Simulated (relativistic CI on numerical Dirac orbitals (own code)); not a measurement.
## What each ingredient does to the levels of Mt87+

Base calculation: Dirac-Coulomb-Breit CI, separate exchange-only KLI orbitals for each configuration, model QED (radiative potential, 1s self-energy scaled to tabulated hydrogen-like ionisation energies), unscaled Slater integrals.

Configuration list (outside the closed core [Ne]): 3s²3p⁶3d⁴, 3s²3p⁵3d⁵, 3s²3p⁴3d⁶, 3s3p⁶3d⁵, 3p⁶3d⁶, 3s3p⁵3d⁶, 3s²3p⁶3d³4s, 3s²3p⁶3d³4p, 3s²3p⁶3d³4d, 3s²3p⁵3d⁴4s, 3s²3p⁶3d³4f, 3s²3p⁶3d²4s², 3s²3p⁶3d²4s4p, 3s²3p⁶3d²4s4d, 3s²3p⁶3d³5s, 3s²3p⁶3d²4p². Levels of other configurations are missing.

Variants: (1) QED terms removed; (2) configuration mixing switched off. Shifts of the energy above 3s²3p⁶3d⁴ ³P0, in eV, for the lowest level and the first level of each name with at least 55 % of one term (blank where a level changes its place among those of its configuration and J or its character, or is not in the variant):

```tsv
Level	Base	Δ(1)	Δ(2)
3s²3p⁶3d⁴ ³P0	0.00	0.00	0.00
3s²3p⁶3d⁴ ⁵D2	872.73	-1.70	-2.03
3s²3p⁶3d⁴ ⁵D0	875.15	-1.70	-1.46
3s²3p⁶3d⁴ ³H5	883.09	-1.70	-2.62
3s²3p⁶3d⁴ ¹I6	885.34	-1.71	-2.94
3s²3p⁶3d⁴ ³F4	934.63	-1.69	-1.15
3s²3p⁶3d⁴ ¹S0	992.73	-1.68	+1.10
3s²3p⁶3d⁴ ³H6	1330.46	-2.55	-3.19
3s²3p⁶3d⁴ ³G5	1332.02	-2.55	-2.70
3s²3p⁶3d⁴ ³P1	1379.72	-2.54	-0.83
3s²3p⁵3d⁵ ³P°0	1453.75	+3.59	-4.34
```

At this charge energies of transitions that change n are usually good to better than 1 %, and those within a shell (Δn = 0) to a few per cent.

Ionisation energy from the two ground configurations alone: base 13201.2 eV. The NIST ASD value (theoretical) is 13200 eV.

LS names give the leading component of a level, which can be under half, so a name can repeat, a term be missing and a line seem to break the LS rules.

Time and hardware: 3 timed runs behind this took 2.1 to 3 s of wall time each, on one thread (processor not recorded).
